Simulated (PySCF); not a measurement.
Cartesian coordinates in Å; atom numbers follow the order of the lines, from 1:
```xyz
13

In    0.711    0.872   -1.857
Te    0.620    0.720    1.028
C     0.934   -1.402    1.087
C    -1.521    0.604    0.900
H     0.425   -1.835    0.215
H     0.536   -1.792    2.031
H     2.016   -1.575    1.027
H    -1.764   -0.181    0.171
H    -1.932    0.387    1.893
H    -1.867    1.578    0.531
Cl    2.940    0.850   -2.584
Cl   -0.540    2.841   -2.179
Cl   -0.527   -1.119   -2.241
```

Geometry: PBE0-D3(BJ)/def2-SVP; GIAO absolute shieldings from PySCF, gas phase, scalar relativity only through the core potential, averaged over equivalent atoms.

At PBE0/pcSseg-1 (def2-TZVP on In, def2-TZVP on Te) (236 basis functions, 75 s wall time on 1 thread of an Arm Neoverse V1, shared host):
```
             atoms  σ (ppm)
             C3/C4    175.1
H5/H6/H7/H8/H9/H10    29.19
    Cl11/Cl12/Cl13    950.0
```

Estimate the result of repeating the calculation with wB97X-D/pcSseg-1 (def2-TZVP on In, def2-TZVP on Te).

## Answers


```json
{"atoms": "C3/C4", "σ at wB97X-D/pcSseg-1 (def2-TZVP on In, def2-TZVP on Te)": "177.0", "change": "+1.9"}
{"atoms": "H5/H6/H7/H8/H9/H10", "σ at wB97X-D/pcSseg-1 (def2-TZVP on In, def2-TZVP on Te)": "29.38", "change": "+0.19"}
{"atoms": "Cl11/Cl12/Cl13", "σ at wB97X-D/pcSseg-1 (def2-TZVP on In, def2-TZVP on Te)": "970.4", "change": "+20.4"}
```

The largest change is at Cl11/Cl12/Cl13 (chlorine bonded to In). Cost: 236 basis functions, 82 s wall time on 1 thread of an Arm Neoverse V1, shared host.

In, Te is described by an effective core potential, so it has no shielding of its own here; spin–orbit effects on the atoms bonded to it, which can be large, are absent, and the values of these neighbours are rough. The averaged Cl atoms aren't alike in the static structure (σ from 938 to 972 ppm); the average presumes fast exchange among these sites.
